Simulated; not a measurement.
The numbers below are computed, except where a source is named.
The mean radii <r> (bohr) of the occupied orbitals of an atom or ion are listed with their occupations. Code: a radial shooting solver on a logarithmic mesh with Libxc functionals. Model: scalar-relativistic Kohn-Sham, PBE, spin-unpolarised, spherical densities, point nucleus.

orbital  occ.      <r>
1s          2  0.01216
2s          2  0.05104
2p          6  0.04873
3s          2   0.1319
3p          6   0.1381
3d         10   0.1261
4s          2   0.2828
4p          6   0.3078
4d         10   0.3173
4f         14   0.3056
5s          2   0.5580
5p          6   0.6178
5d          6   0.6756

Name the element and its charge.

Answer. Z = 99, einsteinium, charge +25: Es25+ in [Xe] 4f14 5d6. The 1s radius gives Z: for a bare nucleus <r> = (2 gamma + 1)/(2Z) with gamma = sqrt(1 - (Z/c)^2), 0.01203 bohr for Z = 99, and screening makes it slightly larger (0.01216 here). The occupations add up to 74, and the charge is Z minus that.

Time and hardware: the run behind this took 0.15 s of wall time on one thread (processor not recorded).
